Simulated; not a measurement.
Harmonic frequencies (cm⁻¹) at PBE0-D4/def2-TZVP from the program: 29, 42, 131, 137, 141, 150, 157, 427, 493, 497, 503, 523, 532, 659, 683, 1172, 1177, 1409, 1413, 1415, 1417, 3011, 3013, 3094, 3097, 3106, 3108.

Problem. Which molecule is it?
A. `[CH3][Zr]([NH2])([OH])[F]`
B. `[CH3][Zr]([CH3])([F])[F]`
C. `[NH2][Zr]([NH2])([NH2])[F]`
D. `[CH3][Zr]([NH2])([OH])[OH]`

Solution. B.

Wall-clock times of runs on species here: PBE0-D4/def2-TZVP vibrational analysis (4 runs), 92 s to 2.7 min each. They ran on 2 to 4 threads of AMD EPYC 7R13 or Arm Neoverse V2 (where recorded), plus one NVIDIA H100 GPU for one of the runs. Some shared hosts and GPUs; development build.
